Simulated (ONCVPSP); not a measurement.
**Cutoff test, Fm, ONCV**

* Element: fermium
* Generator: ONCVPSP 4.0.1
* Type: optimised norm-conserving Vanderbilt (ONCV)
* Functional: Wu-Cohen
* Relativity: scalar-relativistic
* Frozen core: [Xe] 4f14
* Valence charge: 32
* Reference configuration: 5d10 5f12 6s2 6p6 7s2
* Partial waves: 6s+7s: rc 2.20 bohr, ncon 4, nbas 7, qcut 5.2 1/bohr, 2 projectors; 6p: rc 1.65 bohr, ncon 4, nbas 8, qcut 4.6 1/bohr, 2 projectors, debl 0.4 Ha; 5d: rc 0.80 bohr, ncon 5, nbas 8, qcut 10.5 1/bohr, 2 projectors, debl 0.6 Ha; 5f: rc 0.95 bohr, ncon 4, nbas 7, qcut 12.9 1/bohr, 2 projectors, debl 0.3 Ha
* Local potential: polynomial inside 0.60 bohr (lpopt 5, dvloc0 1 Ha)
* Core correction: none

In the p channel the program set the typed energies aside and used -0.916, 0.250 Ha. In the d channel the program set the typed energies aside and used -5.015, 0.250 Ha.

Task: For each optimised wave give the share of its norm inside rc, the residual kinetic energy above qcut (Ha) and the cutoffs (Ha) for errors of 10, 1, 0.1 and 0.01 mHa per electron.

Result:

```tsv
wave	norm inside rc	residual KE	10 mHa	1 mHa	0.1 mHa	0.01 mHa
6s	0.978	1.4e-05	4.9	9.6	11.7	15.3
7s	0.083	2.9e-05	3.0	9.2	12.1	19.8
6p	0.584	8.9e-03	10.2	60.3	75.3	99.7
p projector 2	0.083	2.8e-03	4.6	13.9	46.3	96.5
5d	0.625	1.0e-02	55.2	256.7	326.8	369.4
d projector 2	0.039	1.8e-03	40.9	149.3	420.4	477.6
5f	0.446	1.7e-03	70.9	89.7	208.6	243.0
f projector 2	0.001	3.1e-06	13.0	38.5	59.7	76.1
```

The occupied waves need 257 Ha and 327 Ha for 1 and 0.1 mHa. Rows with under 1 % of the norm inside rc give no meaningful cutoff. Note: ghosts flagged at negative energy: s at -1206.7 eV, s at -133.6 eV, p at -788.5 eV, f at -6845.3 eV; GHOST(+) flagged for p at 121.6 eV. A true bound ghost makes a file unfit for plane-wave use.

Time and hardware: the ONCVPSP run behind this took 9 s of wall time on one thread (processor not recorded).
